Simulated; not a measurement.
Reactions of CH6F2Si2 (`F[SiH2]C(F)[SiH3]`).

Isolated molecules relaxed with PBE0-D4/def2-TZVP; ΔE leaves out vibrations. CCSD(T)/CBS adds triple-zeta CCSD(T) − MP2 to the extrapolated MP2 energy (def2 sets, frozen cores). This one scheme is used for every species, atoms too. DFT in def2-TZVPP. B3LYP here is the variant with VWN-RPA as its local correlation; programs differ in this. No spin–orbit coupling; open shells (•) take unrestricted orbitals. Spin–orbit coupling would lower the free atoms: a little for C, F, Si. For Br, Ga outer-core shells are correlated without core-valence functions, so the limit isn't a true one: a few kJ/mol of doubt a bond, and 10 to 20 or more in all where bonds break to atoms. Scalar relativity is left out up to krypton. One conformer a species, not always the lowest. Close contacts that the SMILES don't draw, and that count in the energies: Ga···F 2.17 Å in `FC([SiH3])[O][GaH][Br]`.

```
                                                                    reaction  B3LYP-D4 (kJ/mol)  B2PLYP (kJ/mol)  CCSD(T)/CBS(def2) (kJ/mol)
                       `F[SiH2]C(F)[SiH3]` + NH₃ → `NC(F)[SiH3]` + `F[SiH3]`                 22               20                          27
                       `F[SiH2]C(F)[SiH3]` + H₂S → `FC([SiH3])[SiH2]S` + H–F                 74               78                          68
                   `F[SiH2]C(F)[SiH3]` + `C#CO` → `C#CO[SiH2]F` + `FC[SiH3]`               -115             -121                        -116
                       `F[SiH2]C(F)[SiH3]` + `SS` → `F[SiH2]SS` + `FC[SiH3]`                -71              -74                         -74
                             `F[SiH2]C(F)[SiH3]` → `[CH]F` + `F[SiH2][SiH3]`                374              373                         375
`F[SiH2]C(F)[SiH3]` + `[OH][GaH][Br]` → `FC([SiH3])[O][GaH][Br]` + `F[SiH3]`                 41               43                          44
                              `F[SiH2]C(F)[SiH3]` → C• + 2 F• + 6 H• + 2 Si•               3724             3686                        3743
                     `F[SiH2]C(F)[SiH3]` + CH₃NH₂ → `CN[SiH3]` + `FC[SiH2]F`                -57              -60                         -56
                           `F[SiH2]C(F)[SiH3]` + H₂ → `F[SiH2]C[SiH3]` + H–F               -144             -153                        -162
        `F[SiH2]C(F)[SiH3]` + `[AlH2][SH]` → `F[SiH2][S][AlH2]` + `FC[SiH3]`                -79              -81                         -82
```

Largest T1 diagnostic: 0.018, for `[CH]F`.

Wall-clock times of runs on species here (2 to 12 atoms): PBE0-D4/def2-TZVPP single point (23 runs), 0.05 to 11 s each on 2 to 4 threads, plus one NVIDIA H100 GPU for one of the runs; B3LYP-D4/def2-TZVPP single point (23 runs), 0.1 to 17 s each on 2 to 4 threads, plus one NVIDIA H100 GPU for one of the runs; CCSD(T)/def2-TZVPP single point (23 runs), 0.1 s to 3.3 min each on 2 to 4 threads, plus one NVIDIA H100 GPU for one of the runs; PBE0-D4/def2-TZVP vibrational analysis (20 runs), 0.15 s to 4.3 min each on 2 to 4 threads, plus one NVIDIA H100 GPU for one of the runs. They ran on various AMD EPYC, Arm Neoverse and Intel Xeon processors (where recorded). Some hosts and some GPUs were shared, so the times are rough. The program was a development build.
